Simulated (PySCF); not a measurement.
C₄H₁₂OP₂.
Cartesian coordinates in Å at the GFN2-xTB level; atoms count from 1:
```xyz
19
C4H12OP2 angstrom
C      1.8144    1.7995    0.3376
O      0.9850    0.9465    1.0838
C      0.9863   -0.3795    0.6299
P     -0.0261   -0.5434   -0.9406
C     -0.1641   -2.3879   -0.9461
C     -1.6586   -0.1271   -0.1536
P     -1.5934    1.4971    0.7811
H      1.5614    1.7670   -0.7293
H      1.6534    2.8050    0.7210
H      2.8676    1.5199    0.4597
H      2.0111   -0.7387    0.4502
H      0.5285   -0.9793    1.4241
H     -0.4262   -2.7761    0.0380
H     -0.9250   -2.6781   -1.6684
H      0.7883   -2.8099   -1.2631
H     -1.9561   -0.9163    0.5463
H     -2.4060   -0.0619   -0.9492
H     -1.1283    2.2425   -0.3031
H     -2.9220    1.8300    0.4742
```

The calculation used TDDFT B3LYP/def2-SVPD, vertical, gas phase, core orbitals frozen in the response (PySCF 2.14.0, density-fitted response routines).

Transition dipole moments from the ground state, in atomic units and in the frame of the coordinates above (overall signs are arbitrary), for the states with f of 0.002 or more among the lowest 7:

```tsv
state	E (eV)	μx	μy	μz
S1	5.621	0.093	-0.321	0.012
S2	5.732	0.347	-0.121	0.090
S3	5.896	0.280	-0.373	-0.080
S4	6.052	-0.151	0.226	0.423
S5	6.143	-0.293	-0.498	-0.311
S6	6.327	-0.414	0.062	-0.228
S7	6.372	0.265	0.024	-0.423
```

(1) What oscillator strength does each state have?

(2) What angle do the transition dipoles of S1 and S7 make?

(3) How is the summed strength of these states shared among x, y and z?

(4) What peak molar absorption coefficient would the strongest computed level give as a lone Gaussian band 0.4 eV wide at half height?

Results:

(1) f = (2/3) ΔE |μ|² with ΔE in hartree (27.2114 eV).

| state | \|μ\|² (au) | \|μ\| (D) | f |
| --- | --- | --- | --- |
| S1 | 0.112 | 0.85 | 0.015 |
| S2 | 0.143 | 0.96 | 0.020 |
| S3 | 0.224 | 1.20 | 0.032 |
| S4 | 0.252 | 1.28 | 0.037 |
| S5 | 0.431 | 1.67 | 0.065 |
| S6 | 0.227 | 1.21 | 0.035 |
| S7 | 0.249 | 1.27 | 0.039 |

(2) |cos θ| = |μa·μb| / (|μa| |μb|) = 0.07, so θ ≈ 86° (taken between 0 and 90°, since the signs are arbitrary).

(3) (2/3) Σ ΔE μα² gives 0.083 for x, 0.082 for y and 0.079 for z, 0.244 in all.

(4) ε(max) = 2.175×10⁸ f / FWHM, with the width in cm⁻¹. S5: 2.175×10⁸ × 0.0648 / 3226 ≈ 4400 L mol⁻¹ cm⁻¹.

One conformer stands for the species.

Without π bonds the low states may be Rydberg-like; a valence basis with one diffuse set may place them up to an eV too high.

Cost: the TDDFT B3LYP/def2-SVPD run behind this (19 atoms in its input) took 68 s of wall time on one thread (processor not recorded).
